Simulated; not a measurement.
Abstraction of H: SiH2(CH3)(CN) + C2HF4O → SiH(CH3)(CN) + C2H2F4O

Species: SiH2(CH3)(CN), singlet; C2HF4O `F[C](F)OC(F)F`, doublet; SiH(CH3)(CN), doublet; C2H2F4O (1,1′-oxybis[1,1-difluoromethane]) `FC(F)OC(F)F`, singlet. A radical takes H: the energy is the difference in strength between the Si–H bond broken and the C–H bond made.

Shapes, held fixed at every level: PBE0-D4/def2-TZVP. Flexible molecules stand in one conformer, not always the lowest. Programs: an electronic-structure code. Electronic energies: no zero-point or thermal term.

(1) Estimate ΔE of this reaction.

Answers

(1) The highest level, CCSD(T)/CBS estimate, gives ΔE = -62.3 kJ/mol; the levels span -62.3 to -54.2. The column of differences is taken from that level and isn't an error. No measured value is set beside it here. Spin contamination: SiH(CH3)(CN) (⟨S²⟩ up to 0.81). Open shells run unrestricted. The CBS estimate extrapolates MP2 from def2-TZVPP and def2-QZVPP and adds CCSD(T) − MP2 in the triple-zeta set, cores frozen. Core time is wall time times threads, on shared x86 and Arm servers, and rough.

```json
{"level": "MP2/def2-TZVPP", "kind": "perturbation theory", "ΔE (kJ/mol)": "-57.4", "less CCSD(T)/CBS estimate": "+4.9", "core time (sum over the molecules)": "–"}
{"level": "r2SCAN-D4/def2-TZVPP", "kind": "meta-GGA", "ΔE (kJ/mol)": "-57.8", "less CCSD(T)/CBS estimate": "+4.5", "core time (sum over the molecules)": "62 s"}
{"level": "B3LYP-D4/def2-TZVPP", "kind": "global hybrid", "ΔE (kJ/mol)": "-58.5", "less CCSD(T)/CBS estimate": "+3.8", "core time (sum over the molecules)": "52 s"}
{"level": "wB97M-V/def2-TZVPP", "kind": "range-separated hybrid", "ΔE (kJ/mol)": "-60.0", "less CCSD(T)/CBS estimate": "+2.3", "core time (sum over the molecules)": "2.1 min"}
{"level": "wB97X-V/def2-TZVPP", "kind": "range-separated hybrid", "ΔE (kJ/mol)": "-54.2", "less CCSD(T)/CBS estimate": "+8.1", "core time (sum over the molecules)": "95 s"}
{"level": "CCSD/def2-TZVPP", "kind": "coupled cluster or CI", "ΔE (kJ/mol)": "-61.9", "less CCSD(T)/CBS estimate": "+0.4", "core time (sum over the molecules)": "–"}
{"level": "CCSD(T)/CBS estimate", "kind": "coupled cluster or CI", "ΔE (kJ/mol)": "-62.3", "less CCSD(T)/CBS estimate": "0.0", "core time (sum over the molecules)": "28 min"}
```

Time and hardware: 23 of the runs behind this (inputs of 8 to 9 atoms) needed 3.4 s to 5.4 min of wall time each (median 9.5 s), on 2 to 4 threads of AMD EPYC 7R13 or Arm Neoverse V1, plus one NVIDIA H100 GPU for 3 of the runs. For example: B3LYP-D4/def2-TZVPP single point (4 runs), 3.7 to 11 s each on 2 to 4 threads; wB97X-V/def2-TZVPP single point (4 runs), 5.5 to 20 s each on 2 to 4 threads; wB97M-V/def2-TZVPP single point (4 runs), 8.5 to 23 s each on 2 to 4 threads; PBE0-D4/def2-TZVP vibrational analysis (3 runs), 89 s to 2.3 min each on 2 to 4 threads. This isn't a like-for-like benchmark. The hosts and some GPUs were shared, so the times are rough. The program was a development build.
